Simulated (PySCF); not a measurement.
Species: C6H13NSi.
SMILES with atom numbers: `[CH2:1]=[CH:2][Si@@H:3]1[CH2:4][C@H:5]1[N:6]([CH3:7])[CH3:8]`

Definitions: NICS(0) = −σiso at the ring centroid; NICS(1) = −σiso and NICS(1)zz = −σzz at ±1 Å along the ring normal z. Level: GIAO PBE0/pcSseg-1 (PySCF, non-relativistic, gas phase) on the GFN2-xTB geometry, one conformer.

Ring bond lengths (Å), with Mayer bond orders in brackets: Si3–C4 1.885 (0.95), C4–C5 1.531 (0.90), C5–Si3 1.895 (0.90).

Question: Give the NICS values of each ring in ppm.

Answer: 
```tsv
ring	type	NICS(0)	NICS(1), two faces	NICS(1)zz, two faces	rms pucker (Å)	centre to ring atoms, mean (Å)
Si3–C4–C5	3-membered ring with Si; formal bonds all single	-25.6	-8.1 / -6.9	-17.6 / -13.0	0.00	1.02
```

Question: What can be read from them?

Answer: 
- Si3–C4–C5: mean NICS(1)zz -15.3 ppm, shielded. Si3, C4, C5 have four or more neighbours; no verdict on aromaticity is drawn. The two faces differ by 4.6 ppm, so no symmetry operation interchanges them. NICS(0) lies 18 ppm below the mean NICS(1).

Conformer computed: `[CH2:1]=[CH:2][Si@@H:3]1[CH2:4][C@H:5]1[N:6]([CH3:7])[CH3:8]`: C1–C2–Si3–C4 22°, C4–C5–N6–C7 -78°.

Run time: the PBE0/pcSseg-1 NMR shielding run behind this (21 atoms in its input) needed 59 s of wall time on one thread of AMD EPYC 7R43, with a peak memory of 0.95 GiB. The host was shared, so the time is rough.
